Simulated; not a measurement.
Program: an electronic-structure code.

Input:

```yaml
accuracy: low
crystal:
  lattice:
    - [7.53, 0.0, 0.0]
    - [-3.765, 6.521171, 0.0]
    - [0.0, 0.0, 12.0]
  atoms:
    - { symbol: B, position: [0.01079584, -0.02015776, 0.0473957] }
    - { symbol: "N", position: [0.23789323, 0.08287446, 0.0349993] }
    - { symbol: B, position: [0.01850344, 0.31109316, 0.07449792] }
    - { symbol: "N", position: [0.22648039, 0.41480471, 0.06061254] }
    - { symbol: B, position: [0.01117727, 0.6363343, 0.06129659] }
    - { symbol: "N", position: [0.23532226, 0.75266765, 0.04439233] }
    - { symbol: B, position: [0.34277191, -0.02794, 0.03406566] }
    - { symbol: "N", position: [0.56333948, 0.08234983, 0.05750117] }
    - { symbol: B, position: [0.34223909, 0.30446172, 0.04478676] }
    - { symbol: "N", position: [0.56714887, 0.42021324, 0.05678141] }
    - { symbol: B, position: [0.34632281, 0.63958629, 0.05608938] }
    - { symbol: "N", position: [0.56117386, 0.74799758, 0.0362163] }
    - { symbol: B, position: [0.68082997, -0.0221049, 0.05507062] }
    - { symbol: "N", position: [0.90090128, 0.08850133, 0.06936419] }
    - { symbol: B, position: [0.67411555, 0.31043633, 0.07003818] }
    - { symbol: "N", position: [0.89601884, 0.42435723, 0.08573208] }
    - { symbol: B, position: [0.67861256, 0.64035684, 0.05133442] }
    - { symbol: "N", position: [0.90045636, 0.76233019, 0.05008809] }
    - { symbol: "N", position: [0.78314473, 0.99981587, 0.34030266] }
    - { symbol: H, position: [0.76619147, 0.85271458, 0.3318689] }
    - { symbol: H, position: [0.93373126, 1.06315822, 0.38261192] }
    - { symbol: H, position: [0.69821978, 0.97144458, 0.42200535] }
basis:
  ecutwfc: 420.0
kpoints:
  mp_grid: { grid: [2, 2, 1] }
hamiltonian:
  xc: pbesol
scf:
  occupations: { method: fermi_dirac, width: 0.05 }
  lower_state_search: "off"
  max_iter: 66
md:
  timestep: 0.75
  n_steps: 25
  ensemble: langevin
  temperature: 1800.0
  initial_velocities: maxwell_boltzmann
  seed: 867344
  friction: 0.005
```

Run as:

```bash
$ dft run input.yaml --threads 1 --pin off --max-ram 3072MiB --backend cpu --events-out ev --progress --plain --runs-dir out
```

**Question.** Does this input run?

**Answer.** The input was rejected before any iteration.

```
Error: YAML parse error: error: line 43 column 13: unknown variant `langevin`, expected one of nve, nve_milne, nvt_langevin, nvt_nose_hoover, npt_langevin
  --> <input>:43:13
   |
41 |   timestep: 0.75
42 |   n_steps: 25
43 |   ensemble: langevin
   |             ^ unknown variant `langevin`, expected one of nve, nve_milne, nvt_langevin, nvt_nose_hoover, npt_langevin
44 |   temperature: 1800.0
45 |   initial_velocities: maxwell_boltzmann
```

The PBEsol dynamics run behind this (22 atoms in its input) lasted 0.02 s of wall time on one thread of Arm Neoverse V1. The host was shared, and the program was a development build.
